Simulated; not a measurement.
Reactions of CH₆O₄Si, SMILES `CO[Si](O)(O)O`.

Calculated with an electronic-structure code (gas phase, PBE0-D4/def2-TZVP geometries, no zero-point term in ΔE). CCSD(T)/CBS is the MP2 limit (def2-TZVPP, def2-QZVPP) plus CCSD(T) − MP2 in def2-TZVPP, frozen cores. This one scheme is used for every species, atoms too. Functionals use def2-TZVPP. No spin–orbit coupling; open shells (•) take unrestricted orbitals. Spin–orbit coupling would lower the free atoms: a little for C, O, Si. def2 core potentials past Kr. For In, Te outer-core shells are correlated without core-valence functions, so the limit isn't a true one: a few kJ/mol of doubt a bond, and 10 to 20 or more in all where bonds break to atoms. Each species was taken in one conformer, which may not be the lowest.

```
                                                                           reaction  CCSD(T)/CBS(def2) (eV)
                                         `CO[Si](O)(O)O` + H₂ → `CO[SiH](O)O` + H₂O                    0.94
                                           `CO[Si](O)(O)O` → C• + 6 H• + 4 O• + Si•                       ?
                                     `CO[Si](O)(O)O` → `[CH3]`• + `[O][Si](O)(O)O`•                    4.40
         `CO[Si](O)(O)O` + `[F][In]([F])[SH]` → `C[S][In]([F])[F]` + `O[Si](O)(O)O`                       ?
                                             `CO[Si](O)(O)O` → `O[SiH](O)O` + `C=O`                    2.27
                          `CO[Si](O)(O)O` + `O[SiH3]` → `CO[Si](O)(O)O[SiH3]` + H₂O                   -0.31
`CO[Si](O)(O)O` + `O[SiH2]N[SiH2][AlH2]` → `O[SiH2]N[Si](O)(O)O` + `CO[SiH2][AlH2]`                   -0.09
                                                 `CO[Si](O)(O)O` → `OO` + `CO[Si]O`                    7.35
                  `CO[Si](O)(O)O` + `[SiH3][TeH]` → `O[Si](O)(O)[TeH]` + `CO[SiH3]`                       ?
                          `CO[Si](O)(O)O` + `C=CSC=O` → `C=CS[Si](O)(O)O` + `COC=O`                    0.20
```

Q: Fill in the missing values. (An estimate is asked.)

A: the program gave: `CO[Si](O)(O)O` → C• + 6 H• + 4 O• + Si•: +51.37 eV; `CO[Si](O)(O)O` + `[F][In]([F])[SH]` → `C[S][In]([F])[F]` + `O[Si](O)(O)O`: -0.51 eV; `CO[Si](O)(O)O` + `[SiH3][TeH]` → `O[Si](O)(O)[TeH]` + `CO[SiH3]`: +0.31 eV.

Largest T1 diagnostic: 0.016, for `[F][In]([F])[SH]`.

Wall times of runs on species here (2 to 15 atoms): PBE0-D4/def2-TZVPP single point (24 runs), 0.05 to 10 s each on 2 to 4 threads, plus one NVIDIA H100 GPU for 3 of the runs; MP2/def2-QZVPP single point (18 runs), 4.3 to 39 s each on 2 to 4 threads, plus one NVIDIA H100 GPU for 4 of the runs; PBE0-D4/def2-TZVP relaxation (24 runs), 0.15 s to 2.6 min each on 2 to 4 threads, plus one NVIDIA H100 GPU for 4 of the runs; PBE0-D4/def2-TZVP vibrational analysis (19 runs), 0.15 s to 4.1 min each on 2 to 4 threads. They ran on various AMD EPYC, Arm Neoverse and Intel Xeon processors (where recorded). Some hosts and some GPUs were shared, so the times are rough. The program was a development build.
